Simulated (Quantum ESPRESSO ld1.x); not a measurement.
Results of a calculation; reference values are marked as such.
Cd2+, configuration [Kr] 4d10 (the NIST ground configuration). Code: ld1.x of Quantum ESPRESSO 7.5. Model: scalar-relativistic Kohn-Sham, LDA (Slater exchange, Perdew-Zunger correlation), spin-unpolarised, spherical densities, point nucleus.

X-ray form factor f0, the Fourier transform of the density (f0(0) = 46):

| sin(theta)/lambda (1/angstrom) | f0 (electrons) |
|---|---|
| 0.05 | 45.463 |
| 0.1 | 43.944 |
| 0.15 | 41.684 |
| 0.2 | 38.990 |
| 0.25 | 36.147 |
| 0.3 | 33.373 |
| 0.4 | 28.511 |
| 0.5 | 24.789 |
| 0.6 | 22.056 |
| 0.8 | 18.383 |
| 1 | 15.664 |
| 1.25 | 12.646 |
| 1.5 | 10.084 |
| 2 | 6.865 |

Run time: the run behind this took 0.6 s on one thread (processor not recorded).
